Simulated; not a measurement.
Values are calculated unless marked as measured or tabulated.
Trend from Tl+ to U+: ionisation energy by Delta-SCF between NIST ground configurations, and size. Code: a radial shooting solver on a logarithmic mesh with Libxc functionals. Model: scalar-relativistic Kohn-Sham, PBE, spin-unpolarised, spherical densities, finite nucleus; Fermi nuclear charge, rms radius of each element as measured or else 0.836 A^(1/3) + 0.57 fm.

species  configuration  configuration of the ion  IE (eV)  NIST (eV)       kind  -e(HOMO) (eV)  outermost  <r> outermost (bohr)
Tl+               [Hg]        [Xe] 4f14 5d10 6s1   20.769     20.428       exp.    16.300 (6s)         6s                  2.39
Pb+           [Hg] 6p1                      [Hg]   13.447     15.032       exp.     9.859 (6p)         6p                  3.02
Bi+           [Hg] 6p2                  [Hg] 6p1   15.250     16.703       exp.    11.442 (6p)         6p                  2.80
Po+           [Hg] 6p3                  [Hg] 6p2   16.999         19  semi-emp.    12.973 (6p)         6p                  2.62
At+           [Hg] 6p4                  [Hg] 6p3   18.706      17.88  semi-emp.    14.470 (6p)         6p                  2.48
Rn+           [Hg] 6p5                  [Hg] 6p4   20.386       19.0     theory    15.949 (6p)         6p                  2.35
Fr+               [Rn]                  [Hg] 6p5   22.050         22  semi-emp.    17.418 (6p)         6p                  2.24
Ra+           [Rn] 7s1                      [Rn]   10.140     10.147       exp.     7.701 (7s)         7s                  4.30
Ac+           [Rn] 7s2                  [Rn] 7s1   11.926      11.75  semi-emp.     9.265 (7s)         7s                  3.94
Th+       [Rn] 6d1 7s2              [Rn] 5f1 6d1   11.972       12.1       exp.     9.529 (6d)         7s                  3.72
Pa+       [Rn] 5f2 7s2              [Rn] 5f2 6d1   13.005       11.9  semi-emp.     9.527 (5f)         7s                  3.76
U+        [Rn] 5f3 7s2                  [Rn] 5f4   12.051       11.6       exp.     9.907 (7s)         7s                  3.69

Reference values: NIST Atomic Spectra Database (exp. = measured, semi-emp. = semi-empirical, theory = theoretical value adopted there). Spin polarisation and multiplet splitting are left out, so open shells lie too high by an amount that depends on their filling. Spin-orbit splitting is averaged out at the scalar-relativistic level.

Beside tabulated values, note that spin-unpolarised runs miss the spin-polarisation part of the exchange energy of open shells, and scalar-relativistic runs lack spin-orbit coupling.

Time and hardware: 24 timed runs behind this took 0.19 to 0.25 s of wall time each (median 0.21 s), on one thread (processor not recorded).
